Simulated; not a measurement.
A made-up structure of C2H5BN (charge +1), closed shell:

| atom | x (Å) | y (Å) | z (Å) |
| --- | --- | --- | --- |
| C1 | -1.6811 | 0.2644 | 1.5457 |
| N2 | 0.7329 | -0.4783 | -1.0749 |
| B3 | 0.5720 | 0.3938 | 0.1578 |
| C4 | -0.7198 | 0.3145 | 0.9397 |
| H5 | -2.5932 | 0.2175 | 2.1213 |
| H6 | 1.3103 | 1.2014 | 0.6146 |
| H7 | 1.7002 | -0.7826 | -1.1858 |
| H8 | 0.5783 | 0.1524 | -1.8614 |
| H9 | 0.0874 | -1.2617 | -1.1754 |

It is relaxed with PBE-D4/def2-SVP and then PBE0-D4/def2-TZVP. Atoms count as bonded within 1.22 times the sum of their covalent radii (H–H: 0.88 Å). The end point is not checked to be a true minimum.

Question: Does its bonding change? (A judgement: the text doesn't fix the answer.)

Answer: The calculation gives: No: no bond forms or breaks.

Where it ends: The first stage lowers the energy by 0.80 eV in 9 steps. It ends as C₂H₅BN ([CH][C][BH][NH3]), total charge +1:
C1  (-1.727, 0.193, 1.601)
N2  (0.728, -0.425, -1.069)
B3  (0.521, 0.493, 0.170)
C4  (-0.717, 0.318, 0.947)
H5  (-2.618, 0.089, 2.186)
H6  (1.402, 1.259, 0.366)
H7  (1.600, -0.958, -0.981)
H8  (0.836, 0.138, -1.919)
H9  (-0.037, -1.085, -1.218)
(Å)

Labels in which every atom is bracketed show which atoms are joined, not bond orders.

For scale, one of the runs: PBE0-D4/def2-TZVP relaxation, 154 basis functions, launched by `dft run in.yaml --threads 2 --pin off --events-out ev --progress --plain --max-ram 4352MiB`. The run took about 32 s on 2 CPU threads of an Intel Xeon Platinum 8175M (shared host).
